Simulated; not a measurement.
Problem. The mean radii <r> (bohr) of the occupied orbitals of an atom or ion are listed with their occupations. Method: scalar-relativistic Kohn-Sham, SCAN, spin-polarised, spherical densities, finite nucleus; meta-GGA in the generalised Kohn-Sham scheme; Fermi nuclear charge, rms radius of each element as measured or else 0.836 A^(1/3) + 0.57 fm; computed with a radial shooting solver on a logarithmic mesh with Libxc functionals.

orbital  occ.      <r>
1s up       1  0.01433
1s down     1  0.01433
2s up       1  0.06018
2s down     1  0.06018
2p up       3  0.05562
2p down     3  0.05562
3s up       1   0.1552
3s down     1   0.1552
3p up       3   0.1587
3p down     3   0.1587
3d up       5   0.1443
3d down     5   0.1443
4s up       1   0.3376
4s down     1   0.3376
4p up       3   0.3621
4p down     3   0.3621
4d up       5   0.3772
4d down     5   0.3772
4f up       7   0.3788
4f down     7   0.3787
5s up       1   0.7151
5s down     1   0.7154
5p down     3   0.8039
5p up       3   0.8040
5d up       5   0.9586
5d down     5   0.9564
6s up       1    1.580
6s down     1    1.576
6p up       3    1.864
6p down     2    1.870

Name the element and its charge. Open shells, if any, are filled with parallel spins first.

Solution. Z = 89, actinium, charge +4: Ac4+ in [Hg] 6p5. The 1s radius gives Z: for a bare nucleus <r> = (2 gamma + 1)/(2Z) with gamma = sqrt(1 - (Z/c)^2), 0.01416 bohr for Z = 89, and screening makes it slightly larger (0.01433 here). The occupations add up to 85, and the charge is Z minus that.

The run behind this needed 0.48 s on one thread of Arm Neoverse N1. The host was shared with other jobs, which can slow a run.
